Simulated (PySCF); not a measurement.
Species: C6H8ClN3.
Atom-mapped SMILES: `[CH3:1][CH:2]([CH3:3])[c:4]1[cH:5][n:6][n:7][n:8][c:9]1[Cl:10]`

Geometry (GFN2-xTB, Å), atoms numbered from 1 in this order:
```
atom  x, y, z in Å
C1    -1.567   -1.005   -0.192
C2    -0.769    0.140    0.445
C3    -1.289    1.493   -0.034
C4     0.683   -0.064    0.137
C5     1.350    0.494   -0.952
N6     2.630    0.256   -1.198
N7     3.312   -0.510   -0.427
N8     2.791   -1.078    0.608
C9     1.519   -0.885    0.907
Cl10   0.944   -1.699    2.306
H11   -1.441   -0.999   -1.273
H12   -2.624   -0.887    0.036
H13   -1.236   -1.966    0.192
H14   -0.888    0.078    1.532
H15   -2.292    1.653    0.352
H16   -1.336    1.534   -1.120
H17   -0.652    2.300    0.320
H18    0.857    1.152   -1.653
```

NICS is the negative of the GIAO shielding at a point without a nucleus: at the ring centre (0) and 1 Å above and below it (1); zz is the component along the ring normal. Level: GIAO PBE0/pcSseg-1 (PySCF, non-relativistic, gas phase) on the GFN2-xTB geometry, one conformer.

Ring bond lengths (Å), with Mayer bond orders in brackets: C4–C5 1.393 (1.36), C5–N6 1.326 (1.40), N6–N7 1.284 (1.38), N7–N8 1.291 (1.36), N8–C9 1.321 (1.41), C9–C4 1.402 (1.24).

Problem. Give the NICS values of each ring in ppm.

Solution. 
```
             ring                                                 type  NICS(0)  NICS(1), two faces  NICS(1)zz, two faces  rms pucker (Å)  centre to ring atoms, mean (Å)
C4–C5–N6–N7–N8–C9  6-membered ring with 3 N; formal bonds all aromatic     -4.9       -11.3 / -11.2         -26.2 / -26.0            0.00                            1.33
```

Problem. What do they say, and how far can they be read as aromaticity?

Solution. 
- C4–C5–N6–N7–N8–C9: mean NICS(1)zz -26.1 ppm, shielded. For a flat ring without four-coordinate atoms the NICS criterion counts such a value as aromatic. NICS(0) lies 6 ppm above the mean NICS(1).

Problem. And the bond-length index? HOMA takes Krygowski's 1993 parameters.

Solution. 
- C4–C5–N6–N7–N8–C9: HOMA 0.97; the largest term is that of N6–N7, α(R − Ropt)² = 0.08. The geometric and the magnetic index point the same way.

Problem. What field does 14.1 T along the ring normal induce along that normal at the first NICS(1) probe listed for ring C4–C5–N6–N7–N8–C9, 1 Å off the ring?

Solution. NICSzz × B0 = -26.2 ppm × 14.1 T = -369 μT, against the applied field.

Problem. Give the inner angles of the rings and the Hirshfeld charges of the ring atoms.

Solution. 
- C4–C5–N6–N7–N8–C9: C4 112.2° (+0.014 e), C5 122.4° (+0.029 e), N6 120.6° (-0.106 e), N7 122.0° (-0.038 e), N8 120.4° (-0.113 e), C9 122.4° (+0.078 e); sum 720.0° against 720° for a flat convex ring.

On one thread of an Arm Neoverse V1, no GPU (shared host), this took 49 s and 0.96 GiB of memory at its peak. This is the whole shielding run at PBE0/pcSseg-1, SCF included.
